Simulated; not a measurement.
Reactions of `BC(O)=CC`.

Computed with an electronic-structure code on PBE0-D4/def2-TZVP structures; ΔE is electronic, products minus reactants. CBS: MP2 limit from def2 TZ/QZ plus the TZ coupled-cluster correction, frozen cores. This one scheme is used for every species, atoms too. Double bonds are as drawn, so ΔE can hold a change between cis and trans. Functionals use def2-TZVPP. B3LYP here is the variant with VWN-RPA as its local correlation; programs differ in this. Open shells (•) are unrestricted, without spin–orbit coupling. Spin–orbit coupling would lower the free atoms: a little for B, C, O. One conformer a species, not always the lowest.

```tsv
reaction	B3LYP-D4 (kJ/mol)	CCSD(T)/CBS(def2) (kJ/mol)
`B/C(O)=C/C` → `BCC1CO1`	107	97
`B/C(O)=C/C` + H₂ → `B/C=C/C` + H₂O	-70	-81
`B/C(O)=C/C` + `CB[SiH2]S` → `BS[SiH2]BC` + `C/C=C/O`	-51	-54
`B/C(O)=C/C` → B• + 3 C• + 7 H• + O•	4797	4769
`B/C(O)=C/C` → `CC1CB1O`	-102	-113
`B/C(O)=C/C` + `[OH][Al]([OH])[F]` → `B[O][Al]([OH])[F]` + `C/C=C/O`	-101	-98
`B/C(O)=C/C` + `C[CH2][Al]([CH3])[OH]` → `[BH2][Al]([CH3])[CH2]C` + `CC=C(O)O`	266	267
`B/C(O)=C/C` + `N[SiH]([SiH3])S` → `BN[SiH]([SiH3])S` + `C/C=C/O`	-103	-105
`B/C(O)=C/C` + NH₃ → `C/C=C(\N)O` + BH₃	84	85
`B/C(O)=C/C` → `[CH2]` (triplet) + `BC(=C)O`	447	453
```

Largest T1 diagnostic: 0.014, for `BS[SiH2]BC`.

Wall-clock times of runs on species here (2 to 15 atoms): PBE0-D4/def2-TZVPP single point (21 runs), 0.05 to 15 s each; CCSD(T)/def2-TZVPP single point (21 runs), 0.1 s to 16 min each. They ran on 2 to 4 threads of various AMD EPYC, Arm Neoverse and Intel Xeon processors (where recorded). Some hosts were shared, and the program was a development build.
